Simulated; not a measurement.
The aim was a calculation of HKO, singlet, geometry from GFN2-xTB (such geometries of metal compounds can be far from the true shape) with HF/def2-TZVP run with an electronic-structure code.

Here is a job for the program.
Input:
```yaml
crystal:
  periodic: [false, false, false]
  atoms:
    - {symbol: K, position_ang: [-0.51599211, -0.25332463, -0.43505305]}
    - {symbol: O, position_ang: [1.04778559, 0.44431587, 0.88093051]}
    - {symbol: H, position_ang: [1.42156540, 1.25864102, 1.21856393]}
basis:
  gaussian:
    orbitals: def2-TZVP
hamiltonian:
  xc: hf
total_charge: 1
```

It wrote (shortened):

```
Functional definition: HF
617 factors; their error is unknown
mean field evaluation 1: about -18340.4259 eV, gradient 6.7e1 eV
mean field evaluation 2: about -18344.3378 eV, gradient 5.2e1 eV
mean field evaluation 4: about -18351.3357 eV, gradient 1.9e0 eV
mean field evaluation 8: about -18351.3824 eV, gradient 2.4e-1 eV
mean field evaluation 16: about -18351.7981 eV, gradient 2.5e-5 eV
mean field evaluation 32: about -18351.7882 eV, gradient 8.4e-2 eV
mean field evaluation 64: about -18351.7974 eV, gradient 1.1e-1 eV
mean field evaluation 96: about -18351.3651 eV, gradient 9.3e-1 eV
mean field -18351.79806560 eV, -674.4161396153 hartree, gradient 1.9e-6 eV, S^2 0.750000; 3 other end points of the search recorded, 0 dependent functions left out
reference -18351.79806560 eV, -674.4161396153 hartree; 14, 13 occupied and 56, 57 virtual orbitals, 617 factors
Total energy: -18351.79806560 eV, -674.4161396153 hartree
```

### Question
Diagnose this run.

### Answer
The charge was typed as 1. The run ends without an error, but with the wrong result: -674.41614 Eh against -674.63118 Eh for the correct input (134.9 kcal/mol). Signs: <S^2> 0.75 in place of 0.00. Mend: total_charge 0.
```diff
   xc: hf
-total_charge: 1
```
